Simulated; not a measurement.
Calculated with an electronic-structure code (gas phase, PBE0-D4/def2-TZVP geometries, no zero-point term in ΔE). CCSD(T)/CBS is the MP2 limit (def2-TZVPP, def2-QZVPP) plus CCSD(T) − MP2 in def2-TZVPP, frozen cores. This one scheme is used for every species. DFT in def2-TZVPP. HSE06 is defined as in plane-wave codes. Elements past krypton have def2 core potentials. For I outer-core shells are correlated without core-valence functions, which leaves a few kJ/mol of doubt a bond. Each species was taken in one conformer, which may not be the lowest.

`C=C[SiH2]I` + HCl → `Cl[SiH2]I` + `C=C`  (ligand exchange at the Si–C bond)

Problem. Is it downhill or uphill in electronic energy at CCSD(T)/CBS, and by how much? (An estimate is asked.)

Solution. The program gave: Downhill: ΔE = -85.8 kJ/mol.

Problem. What do these levels give: PBE-D4, BLYP-D4, r2SCAN-D4, BHLYP-D4, CAM-B3LYP-D4, B2PLYP, BLYP, HSE06, CAM-B3LYP, HF/def2-TZVPP, CCSD/def2-TZVPP, HF/CBS(def2)? (An estimate is asked.)

Solution. Computed: PBE-D4 -83.3, BLYP-D4 -84.7, r2SCAN-D4 -87.9, BHLYP-D4 -89.4, CAM-B3LYP-D4 -86.4, B2PLYP -88.4, BLYP -89.5, HSE06 -87.2, CAM-B3LYP -88.9, HF/def2-TZVPP -95.1, CCSD/def2-TZVPP -83.2, HF/CBS(def2) -95.4 kJ/mol.

Largest T1 diagnostic among the species: 0.011.

Leaving LDA and LC-ωPBE aside and taking each functional with its dispersion term where it has one, the values, not all of them listed here, spread over 7.4 kJ/mol, from BHLYP-D4 to revPBE-D4. LDA lies +6.0 kJ/mol from PBE without D4. In def2-TZVPP, CCSD(T) changes the Hartree–Fock value by +13.5 kJ/mol (the triples alone add +1.6 kJ/mol) and MP2 changes it by +10.9 kJ/mol. The D4 term adds +3.8 kJ/mol with B3LYP and +2.4 kJ/mol with PBE0; it sums over pairs of atoms, weighted by their polarisabilities, and B3LYP, whose exchange is more repulsive, gets the larger term.

B3LYP here is the variant with VWN-RPA as its local correlation; programs differ in this.

Wall-clock times of runs on species here (2 to 9 atoms): revPBE-D4/def2-TZVPP single point (4 runs), 0.2 to 1.8 s each; PBE-D4/def2-TZVPP single point (4 runs), 0.25 to 2.2 s each; CAM-B3LYP-D4/def2-TZVPP single point (4 runs), 0.25 to 3 s each; r2SCAN-D4/def2-TZVPP single point (4 runs), 0.6 to 4.4 s each; CCSD(T)/def2-TZVPP single point (4 runs), 0.25 s to 2.1 min each; PBE0-D4/def2-TZVP vibrational analysis (4 runs), 1.5 s to 1.8 min each. They ran on 2 to 4 threads of AMD EPYC 7R13 or Arm Neoverse V1 (where recorded). Some hosts were shared with other jobs. The program was a development build.
